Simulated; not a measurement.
Program: an electronic-structure code.

Input file:

```yaml
crystal:
  periodic: [false, false, false]
  atoms:
    - { symbol: S, position_ang: [-1.004721, -1.241414, 0.174355] }
    - { symbol: O, position_ang: [-0.123465, -0.034144, 0.958385] }
    - { symbol: Se, position_ang: [1.57617, 0.38336, 0.342697] }
    - { symbol: H, position_ang: [-1.570225, -0.467933, -0.795161] }
    - { symbol: H, position_ang: [1.122241, 1.360132, -0.680276] }
basis:
  gaussian: { orbitals: def2-SVP }
hamiltonian:
  xc: b3lyp
  dispersion: d4
neb:
  order_check: false
  images: 7
  f_tol: 0.05
  max_iterations: 8
  max_displacement: 0.5
  optimiser: fire
  final_atoms:
    - { symbol: S, position_ang: [-0.82474354, -1.20242952, -0.31901863] }
    - { symbol: O, position_ang: [0.04064476, -0.26119453, 0.78344435] }
    - { symbol: Se, position_ang: [0.8123756, 1.32485476, 0.2055853] }
    - { symbol: H, position_ang: [-2.02335231, -0.56081208, -0.23373458] }
    - { symbol: H, position_ang: [1.9950755, 0.69958237, -0.43627644] }
  initial_path:
    images:
      - { positions_ang: [[-1.004721, -1.241414, 0.174355], [-0.123465, -0.034144, 0.958385], [1.57617, 0.38336, 0.342697], [-1.570225, -0.467933, -0.795161], [1.122241, 1.360132, -0.680276]] }
      - { positions_ang: [[-1.04533972, -1.21903267, 0.24943441], [-0.15612967, 0.02308368, 0.83376817], [1.55789996, 0.35743605, 0.19458289], [-1.60986133, -0.60616288, -0.78376324], [1.25343077, 1.44467682, -0.49402223]] }
      - { positions_ang: [[-1.08595845, -1.19665133, 0.32451382], [-0.18879435, 0.08031136, 0.70915135], [1.53962992, 0.3315121, 0.04646878], [-1.64949766, -0.74439276, -0.77236549], [1.38462054, 1.52922164, -0.30776846]] }
      - { positions_ang: [[-1.12657717, -1.17427, 0.39959323], [-0.22145902, 0.13753903, 0.58453452], [1.52135988, 0.30558815, -0.10164533], [-1.689134, -0.88262263, -0.76096773], [1.51581032, 1.61376645, -0.1215147]] }
      - { positions_ang: [[-1.1671959, -1.15188867, 0.47467265], [-0.2541237, 0.19476671, 0.45991769], [1.50308984, 0.2796642, -0.24975944], [-1.72877033, -1.02085251, -0.74956997], [1.64700009, 1.69831127, 0.06473907]] }
      - { positions_ang: [[-1.08158281, -1.16452388, 0.27624983], [-0.18043158, 0.0807764, 0.54079936], [1.33041128, 0.54096184, -0.13592325], [-1.80241582, -0.9058424, -0.62061113], [1.73401894, 1.44862905, -0.06051481]] }
      - { positions_ang: [[-0.99596972, -1.17715909, 0.07782701], [-0.10673947, -0.03321391, 0.62168102], [1.15773272, 0.80225948, -0.02208707], [-1.87606132, -0.7908323, -0.49165228], [1.82103779, 1.19894682, -0.18576868]] }
      - { positions_ang: [[-0.91035663, -1.1897943, -0.12059581], [-0.03304736, -0.14720422, 0.70256268], [0.98505416, 1.06355712, 0.09174912], [-1.94970681, -0.67582219, -0.36269343], [1.90805664, 0.94926459, -0.31102256]] }
      - { positions_ang: [[-0.82474354, -1.20242952, -0.31901863], [0.04064476, -0.26119453, 0.78344435], [0.8123756, 1.32485476, 0.2055853], [-2.02335231, -0.56081208, -0.23373458], [1.9950755, 0.69958237, -0.43627644]] }
  n_images: 5
```

Run as:

```bash
$ dft run input.yaml --threads 1 --pin off --max-ram 2048MiB --backend cpu --events-out ev --progress --plain --runs-dir out
```

Task: What happens when this is run?

Result: The input was rejected before any iteration.

```
Error: YAML parse error: error: line 38 column 3: unknown field `n_images`, expected one of images, spring, climbing, order_check, relax_end_points, f_tol, exx_force_gate, max_iterations, max_displacement, density_extrapolation, optimiser, initial_path, freeze_fraction, magnetization_jump, magnetization_bend, levels_near_fermi, parallel_images, constraints, final_atoms
  --> <input>:38:3
   |
36 |       - { positions_ang: [[-0.91035663, -1.1897943, -0.12059581], […
37 |       - { positions_ang: [[-0.82474354, -1.20242952, -0.31901863], …
38 |   n_images: 5
   |   ^ unknown field `n_images`, expected one of images, spring, climbing, order_check, relax_end_points, f_tol, exx_force_gate, max_iterations, max_displacement, density_extrapolation, optimiser, initial_path, freeze_fraction, magnetization_jump, magnetization_bend, levels_near_fermi, parallel_images, constraints, final_atoms
```

Cost: the B3LYP-D4/def2-SVP path search behind this (5 atoms in its input) lasted 0.03 s of wall time on one thread of Arm Neoverse V2. The host was shared, so the time is rough. The program was a development build.
